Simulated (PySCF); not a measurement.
**Two-dimensional NMR puzzle**

Compound of formula C$_{8}$H$_{14}$Si. Correlations simulated from computed shifts and the bond graph:

HSQC (one-bond C–H):
```tsv
δH	δC
5.70	120.2
5.36	120.2
1.88	79.2
1.84	23.1
1.53	25.1
0.19	-8.6
```

COSY cross peaks (H two or three bonds apart, from the bond graph; peaks can be absent where the dihedral angle is near 90°):
```tsv
δH	δH
5.70	5.36
4.21	4.12
4.21	0.19
4.12	0.19
```

HMBC (two and three bonds, from the bond graph):
```tsv
δH	δC
5.70	152.0, 30.5, 23.1
5.36	152.0, 30.5, 23.1
4.21	152.0, 94.6, 30.5, 25.1, -8.6
4.12	152.0, 94.6, 30.5, 25.1, -8.6
1.88	94.6, 30.5
1.84	152.0, 120.2, 30.5
1.53	152.0, 94.6, 30.5
0.19	30.5
```

Carbons without hydrogens: δ 152.0, 94.6, 30.5.

[PySCF: geometry: GFN2-xTB; shielding tensors at PBE0/pcSseg-1 (GIAO); non-relativistic Hamiltonian; fast rotation and ring inversion assumed for equivalent nuclei; in vacuum; single conformer]

Scale: TMS for ¹H and ¹³C (reference shieldings calculated alike).

Exchangeable hydrogens are left out of these lists.

Task: Which molecule is this?

Result: `C#C[C@@](C)([SiH2]C)C(=C)C`.

Atom-mapped SMILES (the numbers label the heavy atoms): `[CH:1]#[C:2][C@@:3]([CH3:4])([SiH2:5][CH3:6])[C:7](=[CH2:8])[CH3:9]`. Hydrogens are named by the atom that carries them. Ha(C8) is cis to C3; Ha(Si5) is pro-R; Hb(Si5) is pro-S; Hb(C8) is trans to C3.

1. δC 152.0 is C7, a fully substituted alkene carbon.
2. δC 120.2 is C8, a terminal =CH2 carbon (δH 5.36, 5.70).
3. δC 94.6 is C2, an alkyne carbon.
4. δC 79.2 is C1, a terminal alkyne carbon (δH 1.88).
5. δC 30.5 is C3, an allylic fully substituted sp3 carbon bonded to Si.
6. δC 25.1 is C4, a methyl carbon (δH 1.53).
7. δC 23.1 is C9, an allylic methyl carbon (δH 1.84).
8. δC -8.6 is C6, a methyl carbon bonded to Si (δH 0.19).
9. HMBC from δH 5.70 reaches the proton-free carbons C7, C3.
10. HMBC from δH 5.36 reaches the proton-free carbons C7, C3.
11. HMBC from δH 4.21 reaches the proton-free carbons C7, C2, C3.
12. HMBC from δH 4.12 reaches the proton-free carbons C7, C2, C3.
13. COSY links 5.70–5.36, 4.21–4.12, 4.21–0.19, 4.12–0.19.

The data come from this structure; uniqueness wasn't tested.

Shifts are as computed. Against solution values, carbons near 30 ppm lie about +3 ppm off and those near 130 ppm about +5 ppm. Of 1211 compounds with measured shifts, 218 miss one by over three times the rms of a fit or turn the order of signals round; such compounds aren't used in these exercises.

Timing: the PBE0/pcSseg-1 NMR shielding run behind this (23 atoms in its input) took 2 min on one thread of Arm Neoverse N1, with a peak memory of 1 GiB. The host was shared with other jobs, which can slow a run.
